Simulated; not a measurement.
Question: The francium ion Fr4+, [Hg] 6p3. All-electron calculation, non-relativistic Kohn-Sham, PBE, spin-polarised, spherical densities, point nucleus. Program: a radial shooting solver on a logarithmic mesh with Libxc functionals. Every spin shell is full or empty, so the densities are truly spherical. Functionals are evaluated on that one density, not self-consistently. Rank these orbital-free kinetic functionals by their error against the exact value of the orbitals, and give that value: Thomas-Fermi, TF + vW, TF + vW/5, APBEK, Thakkar, Pearson, DePristo-Kress, Ernzerhof.

Answer: Exact: 22471.4 hartree. From best to worst, with 100 (|E| - |E exact|)/|E exact| (equal figures are ties): APBEK +0.06, DePristo-Kress -0.18, Ernzerhof -0.45, Thakkar -0.79, Pearson -0.80, TF + vW/5 +2.41, Thomas-Fermi -4.48, TF + vW +29.94.

The run behind this took 0.44 s (wall time) on one thread (processor not recorded).
